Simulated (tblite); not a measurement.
Species: C6H6NS (doublet state).
Structure used (GFN2-xTB), in Å, numbered top down from 1:
```
atom  x, y, z in Å
N1    -2.0788   -0.8132   -1.0359
C2    -0.9566   -0.2934   -0.4287
C3     0.2115   -1.0024   -0.2878
C4     1.3633   -0.5124    0.2394
S5     2.8278   -1.5064    0.3916
C6     1.3891    0.8164    0.6754
C7     0.2363    1.5680    0.5588
C8    -0.9209    1.0370    0.0233
H9    -2.9461   -0.3371   -0.8484
H10   -2.1446   -1.8175   -1.0625
H11    2.2981   -2.5875   -0.1764
H12    2.2998    1.2221    1.0874
H13    0.2397    2.5938    0.8978
H14   -1.8194    1.6321   -0.0562
```

Computed geometry: GFN2-xTB, gas phase. This method treats the open shell by occupation alone, without spin polarisation.

Masses are those of the commonest isotopes; rigid-rotor values at the optimised geometry. The values belong to one conformer with, in the numbering `[NH2:1][c:2]1[c:3][c:4]([SH:5])[cH:6][cH:7][cH:8]1`, C3–C4–S5–H 2°.

(1) Give the principal moments of inertia and the rotational constants in cm⁻¹.

(2) What kind of rotor is it?

(3) What does the inertial defect say?

(4) Give the other two planar moments, Paa and Pbb, and the rms extents of the mass along the axes.

(5) List the rotational levels J(Ka,Kc) to J = 3 (MHz).

## Answers

(1) Ia = 144.51, Ib = 415.21, Ic = 559.40 u·Å²; 505379 MHz·u·Å²/I gives 3497, 1217 and 903.4 MHz, that is A = 0.11665, B = 0.04060, C = 0.03014 cm⁻¹.

(2) An asymmetric top; Ray's κ = -0.758.

(3) Not planar: Δ = Ic − Ia − Ib = -0.32 u·Å². For a rigid frame Δ = −2 Σ m c², so Σ m c² = 0.16 u·Å² lies off the ab plane: 0.12 from hydrogen and 0.05 from heavier atoms. The atom farthest from that plane is 0.24 Å away.

(4) Paa = Σ m a² = (Ib + Ic − Ia)/2 = 415.05 and Pbb = Σ m b² = (Ia + Ic − Ib)/2 = 144.35 u·Å². With the mass M = 124.02 u, the rms extents √(P/M) along a, b and c are 1.83, 1.08, 0.04 Å.

(5) Above 0(0,0):
J = 1: 1(0,1) 2121, 1(1,1) 4401, 1(1,0) 4714
J = 2: 2(0,2) 6332, 2(1,2) 8328, 2(1,1) 9269, 2(2,1) 16109, 2(2,0) 16139
J = 3: 3(0,3) 12574, 3(1,3) 14201, 3(1,2) 16082, 3(2,2) 22471, 3(2,1) 22620, 3(3,1) 34673, 3(3,0) 34675

For this open shell read J as N, the rotation without spin; fine and hyperfine splittings come on top. Its GFN2-xTB frequencies are all real (lowest 160 cm⁻¹). Constants of a rigid frame at the computed geometry: no zero-point averaging, no centrifugal distortion.

On an Arm Neoverse V1 with one thread, no GPU, shared host, this took 0.18 s of wall time. This is the geometry optimisation.
